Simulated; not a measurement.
Bh, 107 electrons, occupied as [Rn] 5f14 6d5 7s2 (the NIST ground configuration). Method: scalar-relativistic Kohn-Sham, SCAN, spin-polarised, spherical densities, finite nucleus; open shells are filled with parallel spins first (spin-orbit coupling, left out, can overturn this in heavy ions); meta-GGA in the generalised Kohn-Sham scheme; Fermi nuclear charge, rms radius 5.97 fm (estimated from 0.836 A^(1/3) + 0.57 fm); computed with a radial shooting solver on a logarithmic mesh with Libxc functionals.

Normalised radial functions P(r) = r R(r), r in bohr:

| r | 6p up | 7s down |
|---|---|---|
| 0.000883 | 0.0037 | 0.0357 |
| 0.001216 | 0.0060 | 0.0416 |
| 0.001661 | 0.0097 | 0.0473 |
| 0.002288 | 0.0157 | 0.0521 |
| 0.003125 | 0.0248 | 0.0548 |
| 0.004304 | 0.0393 | 0.0535 |
| 0.00588 | 0.0603 | 0.0459 |
| 0.008097 | 0.0906 | 0.0289 |
| 0.01115 | 0.1297 | 0.0015 |
| 0.01523 | 0.1708 | -0.0331 |
| 0.02098 | 0.2005 | -0.0664 |
| 0.02866 | 0.1892 | -0.0783 |
| 0.03947 | 0.1016 | -0.0472 |
| 0.05392 | -0.0643 | 0.0273 |
| 0.07426 | -0.2391 | 0.1011 |
| 0.1014 | -0.2470 | 0.0849 |
| 0.1397 | 0.0236 | -0.0494 |
| 0.1924 | 0.3477 | -0.1494 |
| 0.2628 | 0.2504 | -0.0293 |
| 0.362 | -0.2985 | 0.1874 |
| 0.4945 | -0.5309 | 0.1227 |
| 0.681 | 0.0386 | -0.2014 |
| 0.9303 | 0.8107 | -0.3011 |
| 1.281 | 1.0192 | 0.0312 |
| 1.75 | 0.6798 | 0.4571 |
| 2.41 | 0.2680 | 0.6481 |
| 3.319 | 0.0606 | 0.5572 |
| 4.535 | 0.0081 | 0.3308 |
| 6.245 | 0.0004 | 0.1259 |
| 8.532 | 0.0000 | 0.0294 |

6p up: eigenvalue -44.394 eV, 4 radial nodes at r = 0.0484, 0.137, 0.308, 0.671 bohr, <r> = 1.34 bohr, 90 % of the charge inside 1.93 bohr. 7s down: eigenvalue -6.127 eV, 6 radial nodes at r = 0.0113, 0.0487, 0.126, 0.274, 0.562, 1.25 bohr, <r> = 3.02 bohr, 90 % of the charge inside 4.52 bohr.

Empty levels of this run are not shown, since the potential may be unsettled where no density lies.

Time and hardware: the calculation behind this took 0.8 s (wall time) on one thread (processor not recorded).
